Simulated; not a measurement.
A series at Ti: from `CC1=CC(C(F)(F)F)=[O+][Ti-]([OH])([OH])([OH])[O]1`, ligands are replaced one by one, each step taking up H–F and setting free H₂O; n counts the steps. PBE0-D4/def2-TZVP geometries. Each molecule was computed in one conformer, which needn't be the lowest.

| n | molecule | HOMO energy, ωB97M-V/def2-TZVPP (eV) |
| --- | --- | --- |
| 0 | `CC1=CC(C(F)(F)F)=[O+][Ti-]([OH])([OH])([OH])[O]1` | -9.89 |
| 1 | `CC1=CC(C(F)(F)F)=[O+][Ti-]([OH])([OH])([F])[O]1` | -10.17 |
| 2 | `CC1=CC(C(F)(F)F)=[O+][Ti-]([OH])([F])([F])[O]1` | ? |
| 3 | `CC1=CC(C(F)(F)F)=[O+][Ti-]([F])([F])([F])[O]1` | -10.62 |

Task: By hand: fit a straight line y = ȳ + b (n − n̄) to the 3 given rows and predict n = 2.

Result: n̄ = 1.333, ȳ = -10.227; Σ(n − n̄)(y − ȳ) = -1.123, Σ(n − n̄)² = 4.667, so b = -0.241 eV a step. Prediction: -10.227 + (-0.241) × (0.667) = -10.39 eV.

Task: By hand: compare with the computed value, -10.39 eV, and give the steps along the whole series.

Result: The line misses by 0.00 eV (computed minus predicted). Steps: -0.28, -0.22, -0.23 eV.

The steps differ by up to 0.06 eV without a steady trend. The highest orbital can change its character along such a series. The miss is 0.0 % of the series' range.

Wall-clock times of runs on species here (18 to 21 atoms): PBE0-D4/def2-TZVPP single point (4 runs), 2.1 to 2.7 s each; PBE0-D4/def2-TZVP relaxation (4 runs), 14 to 28 s each. They ran on one NVIDIA H100 GPU, with 11 threads of AMD EPYC 7R13. The hosts were shared, and the program was a development build.
